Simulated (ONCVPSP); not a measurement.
Cutoff test, Fr (Z = 87), ONCV

```
Element                 : francium (Fr)
Generator               : ONCVPSP 4.0.1
Type                    : optimised norm-conserving Vanderbilt (ONCV)
Functional              : Wu-Cohen
Relativity              : scalar-relativistic
Frozen core             : [Xe] 4f14 5d10
Valence charge          : 9
Reference configuration : 6s2 6p6 7s1
Partial waves           : 6s+7s: rc 2.55 bohr, ncon 3, nbas 6, qcut 4.3 1/bohr, 2 projectors; 6p: rc 2.30 bohr, ncon 4, nbas 9, qcut 2.9 1/bohr, 3 projectors, debl 4 Ha; d scattering state at 0.13 Ha: rc 2.30 bohr, ncon 4, nbas 7, qcut 3.8 1/bohr, local
Local potential         : the d channel
Core correction         : polynomial model core, fcfact 0.25
```

Question: For each optimised wave give the share of its norm inside rc, the residual kinetic energy above qcut (Ha) and the cutoffs (Ha) for errors of 10, 1, 0.1 and 0.01 mHa per electron.

Answer:

```json
{"wave": "6s", "norm inside rc": "0.906", "residual KE": "1.2e-05", "10 mHa": "4.8", "1 mHa": "6.5", "0.1 mHa": "8.0", "0.01 mHa": "10.1"}
{"wave": "7s", "norm inside rc": "0.039", "residual KE": "4.6e-06", "10 mHa": "1.9", "1 mHa": "5.6", "0.1 mHa": "7.3", "0.01 mHa": "9.1"}
{"wave": "6p", "norm inside rc": "0.579", "residual KE": "4.2e-03", "10 mHa": "2.5", "1 mHa": "19.9", "0.1 mHa": "49.4", "0.01 mHa": "60.1"}
{"wave": "p projector 2", "norm inside rc": "0.124", "residual KE": "1.7e-01", "10 mHa": "9.7", "1 mHa": "41.7", "0.1 mHa": "64.0", "0.01 mHa": "71.4"}
{"wave": "p projector 3", "norm inside rc": "0.105", "residual KE": "1.5e+00", "10 mHa": "17.7", "1 mHa": "30.5", "0.1 mHa": "66.0", "0.01 mHa": "88.4"}
{"wave": "d projector 1", "norm inside rc": "0.207", "residual KE": "4.7e-04", "10 mHa": "2.1", "1 mHa": "3.2", "0.1 mHa": "28.2", "0.01 mHa": "34.5"}
```

The occupied waves need 20 Ha and 49 Ha for 1 and 0.1 mHa.

Time and hardware: the ONCVPSP run behind this took 4.3 s (wall time) on one thread (processor not recorded).
